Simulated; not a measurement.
Problem. Spin polarisation of the 2p1 shell in C+. Start: [He] 2s2 2p(up 0.5, down 0.5); electrons of 2p are moved from spin down to spin up, other shells keep equal spins. Method: scalar-relativistic Kohn-Sham, BLYP, spin-polarised, spherical densities, point nucleus; computed with a radial shooting solver on a logarithmic mesh with Libxc functionals. Estimate the energy gained and the exchange splitting at a moment of 1 Bohr magnetons.

Solution. At moment 1 the spin-polarisation energy is -0.419 eV and the 2p exchange splitting 1.652 eV, that is 1.652 eV per Bohr magneton; E = -I m^2/4 would give I = 1.678 eV.

Time and hardware: of two timed runs behind this, the shorter took 0.07 s of wall time and the longer 0.08 s, on one thread (processor not recorded).
